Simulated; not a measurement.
`N/C=C\F` + HBr → `F/C=C/Br` + NH₃ at 600 K and 1 bar (substitution at a C–N bond).

Calculated with an electronic-structure code (gas phase, PBE0-D4/def2-TZVP geometries, no zero-point term in ΔE). CCSD(T)/CBS adds triple-zeta CCSD(T) − MP2 to the extrapolated MP2 energy (def2 sets, frozen cores). This one scheme is used for every species. Double bonds are as drawn, so ΔE can hold a change between cis and trans. For Br outer-core shells are correlated without core-valence functions, which leaves a few kJ/mol of doubt a bond. Scalar relativity is left out up to krypton. One conformer a species, not always the lowest.

| species | CCSD(T)/CBS energy (Eh) | H − E (kJ/mol) | S (J/(mol·K)) |
| --- | --- | --- | --- |
| `N/C=C\F` | -232.96965 | 205.1 | 343.9 |
| HBr | -2573.91920 | 33.5 | 219.1 |
| `F/C=C/Br` | -2750.37557 | 129.4 | 349.9 |
| NH₃ | -56.50880 | 112.4 | 219.5 |

H − E and S are ideal-gas, rigid-rotor, harmonic terms from PBE0-D4/def2-TZVP, for one conformer and one mirror image of each species. 1 Eh = 2625.50 kJ/mol, R = 8.31446 J/(mol·K).

Problem. By hand: ΔE, ΔH, ΔS and ΔG.

Solution. ΔE = (-2750.37557) + (-56.50880) − (-232.96965) − (-2573.91920) = 0.00448 Eh = 11.8 kJ/mol. Δ(H − E) = 129.4 + 112.4 − 205.1 − 33.5 = 3.2, so ΔH = 15.0 kJ/mol. ΔS = 349.9 + 219.5 − 343.9 − 219.1 = 6.4 J/(mol·K). ΔG = 15.0 − 600 × (6.4)/1000 = 11.2 kJ/mol.

Problem. By hand: the equilibrium constant, and the temperature at which ΔG would vanish if ΔH and ΔS stayed fixed.

Solution. log₁₀ K = −ΔG/(RT ln 10) = -1.0. ΔG = 0 at ΔH/ΔS = 2344 K, though so small a ΔS makes that figure unsure.

The number of gas molecules stays the same, so ΔS is small and ΔH decides. A doubt of 5 kJ/mol in ΔE shifts log₁₀ K by 0.4 here. Other conformers and mirror images would add mixing entropy, several J/(mol·K) or more a flexible species. These are equilibria of isolated gas molecules and say nothing of rates. Largest T1 diagnostic: 0.012 (customary marks: 0.02 for closed shells, 0.045 for open ones).

Wall-clock times of runs on species here (2 to 8 atoms): PBE0-D4/def2-TZVP relaxation (4 runs), 2.4 to 26 s each; PBE0-D4/def2-TZVP vibrational analysis (4 runs), 3.5 to 92 s each. They ran on 2 threads of various AMD EPYC and Arm Neoverse processors. The hosts were shared with other jobs. The program was a development build.
